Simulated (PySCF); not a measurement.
Al(F)2(Cl)(OH2) (AlClF2H2O), SMILES O.[F][Al]([F])[Cl] (of its parts, which are bonded in the computed structure), neutral, multiplicity 1. Geometry optimised at PBE0-D3(BJ)/def2-SVP.

Level of theory: PBE0-D3(BJ)/def2-SVP (PySCF 2.14.0).

Harmonic wavenumbers (cm⁻¹): 117, 133, 179, 225, 253, 262, 448, 498, 567, 662, 810, 930, 1600, 3793, 3886. Rotational constants (GHz): 3.574, 2.069, 1.948; symmetry number 1.

Work out the zero-point energy and the ideal-gas rigid-rotor harmonic-oscillator thermochemistry at 298.15 K and 1 atm.

ZPE = ½ Σ hcν = ½ × 14363 cm⁻¹ = 85.91 kJ/mol. H − E(el) = 107.31 kJ/mol. Entropy in J/(mol K): translation 168.29, rotation 115.07, vibration 68.34, total 351.70. G − E(el) = 2.45 kJ/mol. Cp = 103.55 J/(mol K). Modes under 150 cm⁻¹ make the vibrational entropy uncertain.
